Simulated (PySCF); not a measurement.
# A survey of 15N NMR shifts

Theoretical values (PySCF): GFN2-xTB geometry, shieldings: GIAO PBE0/pcSseg-1. Rapidly exchanging positions averaged, one computed conformer, isolated molecule, non-relativistic.

Shieldings were converted by a linear fit to measured shifts: 15N: δ = -148.07 − 0.921σ (rms 6.3 ppm, 71 shifts vs CH3NO2, solution or neat liquid). Occasional misses reach two or three times the rms, and more in compound classes unlike the fitted ones.

Q: Give the 15N shifts of `CNN=C1CCCC1`, `C/C=N\N(C)C1CC1`, `CC(C)[C@@H]1C=NNC1`, `N[C@@H]1[C@H]2CC[C@@H](N)[C@@H]12`.

A: 
| compound | environment | δ (ppm) |
| --- | --- | --- |
| [CH3:1][NH:2][N:3]=[C:4]1[CH2:5][CH2:6][CH2:7][CH2:8]1 | N3: imine nitrogen | -51.3 |
| [CH3:1][NH:2][N:3]=[C:4]1[CH2:5][CH2:6][CH2:7][CH2:8]1 | N2: nitrogen bonded to O or N | -276.9 |
| [CH3:1]/[CH:2]=[N:3]\[N:4]([CH3:5])[CH:6]1[CH2:7][CH2:8]1 | N3: imine nitrogen | -34.0 |
| [CH3:1]/[CH:2]=[N:3]\[N:4]([CH3:5])[CH:6]1[CH2:7][CH2:8]1 | N4: nitrogen bonded to O or N | -271.8 |
| [CH3:1][CH:2]([CH3:3])[C@@H:4]1[CH:5]=[N:6][NH:7][CH2:8]1 | N6: imine nitrogen | -28.3 |
| [CH3:1][CH:2]([CH3:3])[C@@H:4]1[CH:5]=[N:6][NH:7][CH2:8]1 | N7: nitrogen bonded to O or N | -257.5 |
| [NH2:1][C@@H:2]1[C@H:3]2[CH2:4][CH2:5][C@@H:6]([NH2:7])[C@@H:8]12 | N7: amine nitrogen | -348.2 |
| [NH2:1][C@@H:2]1[C@H:3]2[CH2:4][CH2:5][C@@H:6]([NH2:7])[C@@H:8]12 | N1: amine nitrogen | -353.7 |

Run times: 4 timed runs behind this (PBE0/pcSseg-1 NMR shielding; inputs of 20 atoms) needed 25 to 33 s of wall time each, on one thread of Arm Neoverse V1 or Arm Neoverse V2 (where recorded). Some hosts were shared, so the times are rough.
